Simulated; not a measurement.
An input meant for B₇P₇⁺ (charge 1, doublet).

```yaml
crystal:
  periodic: [false, false, false]
  atoms:
    - {symbol: B, position_ang: [-0.628181, -1.124821, 0.668694]}
    - {symbol: P, position_ang: [-0.210148, -1.290705, 1.744391]}
    - {symbol: B, position_ang: [-0.743615, 0.194699, -0.969725]}
    - {symbol: P, position_ang: [-1.113947, -1.061521, -0.476468]}
    - {symbol: B, position_ang: [-0.709084, 0.045962, 0.217309]}
    - {symbol: B, position_ang: [-0.046888, -0.315079, 1.209362]}
    - {symbol: P, position_ang: [-1.992274, 0.343220, -0.206568]}
    - {symbol: B, position_ang: [0.925371, 0.056292, -0.978326]}
    - {symbol: P, position_ang: [0.026467, 0.658459, -1.821552]}
    - {symbol: P, position_ang: [1.777482, -0.669865, -0.555512]}
    - {symbol: B, position_ang: [1.079435, 0.297369, 0.075836]}
    - {symbol: P, position_ang: [0.997837, 0.528021, 1.242281]}
    - {symbol: B, position_ang: [0.074689, 0.676004, -0.383515]}
    - {symbol: P, position_ang: [0.784787, 1.375809, 0.285546]}
basis:
  gaussian: {orbitals: x2c-TZVPPall, fitting: {mean_field: def2-universal-jkfit}}
total_charge: 1
magnetization: {spin_polarized: true, initial_magnetization: 1}
hamiltonian: {xc: {name: RPBE}, dispersion: d3bjatm}
scf: {omitted_lower_state_checks: [starts]}
```

```sh
$ dft run in.yaml --threads 2 --pin off --events-out ev --progress --plain --max-ram 22528MiB --backend cuda --devices 0, --max-vram 18GiB
```

Output, abridged:

```
Functional definition: RPBE
1421 factors; integrals over basis functions are off by at most 1.1e0 eV
mean field evaluation 1: about -69151.4994 eV, gradient 4.0e2 eV
mean field evaluation 2: about -65899.2935 eV, gradient 6.4e2 eV
mean field evaluation 4: about -69090.8055 eV, gradient 3.5e2 eV
mean field evaluation 8: about -69690.5194 eV, gradient 4.4e1 eV
mean field evaluation 16: about -69699.7155 eV, gradient 4.2e-1 eV
mean field evaluation 32: about -69699.7163 eV, gradient 4.6e-5 eV
mean field -69699.71629119 eV, -2561.4173295365 hartree, gradient 2.0e-5 eV, S^2 0.763990; 0 other end points of the search recorded, 0 dependent functions left out
reference -69699.71633334 eV, -2561.4173310855 hartree; 70, 69 occupied and 441, 442 virtual orbitals, 1421 factors
Total energy: -69714.09478994 eV, -2561.9457296198 hartree
Relativity: scalar
Checks for a lower state left out: starts
```

(1) Something in this input is off. What?

## Answers

(1) The geometry is squeezed to about two thirds of its size. The calculation finished and met its thresholds. The result belongs to that input, not to the species as meant.

The run behind this (14 atoms in its input) took 7 s of wall time on one NVIDIA H100 GPU, with 2 threads of AMD EPYC 7R13. The host and GPU were shared, and the program was a development build.
